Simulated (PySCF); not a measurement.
Isomers of C2H7F3OSi2, one GFN2-xTB conformer each. Single-point energies are computed at PBE0/pcSseg-1 (PySCF, gas phase, no added dispersion term), electronic only.

```
                  SMILES  GFN2-xTB relative energy (kcal/mol)
    F[Si](F)(F)OCC[SiH3]                                  0.0
FC(F)(F)OC([SiH3])[SiH3]                                132.6
  FCC(F)(F)[SiH2]O[SiH3]                                 72.4
```

Conformers: `[F:1][Si:2]([F:3])([F:4])[O:5][CH2:6][CH2:7][SiH3:8]` with Si2–O5–C6–C7 180°, O5–C6–C7–Si8 180°; `[F:1][C:2]([F:3])([F:4])[O:5][CH:6]([SiH3:7])[SiH3:8]` with C2–O5–C6–Si7 120°; `[F:1][CH2:2][C:3]([F:4])([F:5])[SiH2:6][O:7][SiH3:8]` with F1–C2–C3–F4 -119°, C2–C3–Si6–O7 178°, C3–Si6–O7–Si8 9°.

Q: What does PBE0/pcSseg-1 give for the same structures?

A: 
| SMILES | PBE0/pcSseg-1 E (Eh) | PBE0/pcSseg-1 (kcal/mol) | GFN2-xTB (kcal/mol) | point group |
| --- | --- | --- | --- | --- |
| F[Si](F)(F)OCC[SiH3] | -1033.62452 | 0.0 | 0.0 | Cs |
| FCC(F)(F)[SiH2]O[SiH3] | -1033.44954 | 109.8 | 72.4 | – |
| FC(F)(F)OC([SiH3])[SiH3] | -1033.39069 | 146.7 | 132.6 | near Cs |

Both levels put the same isomer lowest; measured from each level's own lowest isomer, the values differ by up to 37.4 kcal/mol (FCC(F)(F)[SiH2]O[SiH3]: 72.4 against 109.8). As drawn, the lowest has an Si–O bond and an Si–F bond, which the highest lacks; the highest has two fluorines on one carbon, which the lowest lacks.

Q: Which frontier levels, dipoles and rotational constants go with these structures?

A: 
| SMILES | HOMO (eV, PBE0/pcSseg-1) | LUMO (eV) | dipole (D) | A, B, C (MHz) |
| --- | --- | --- | --- | --- |
| F[Si](F)(F)OCC[SiH3] | -9.47 | 0.43 | 3.06 | 3465, 500.9, 493.3 |
| FCC(F)(F)[SiH2]O[SiH3] | -8.28 | 0.05 | 0.17 | 2579, 802.9, 700.9 |
| FC(F)(F)OC([SiH3])[SiH3] | -8.53 | 0.06 | 2.71 | 1820, 992.5, 744.3 |

Run times: 3 timed runs behind this (PBE0/pcSseg-1 NMR shielding; inputs of 15 atoms) took 34 to 66 s of wall time each, on one thread of various Arm Neoverse and Intel Xeon processors. The hosts were shared with other jobs, which can slow a run.
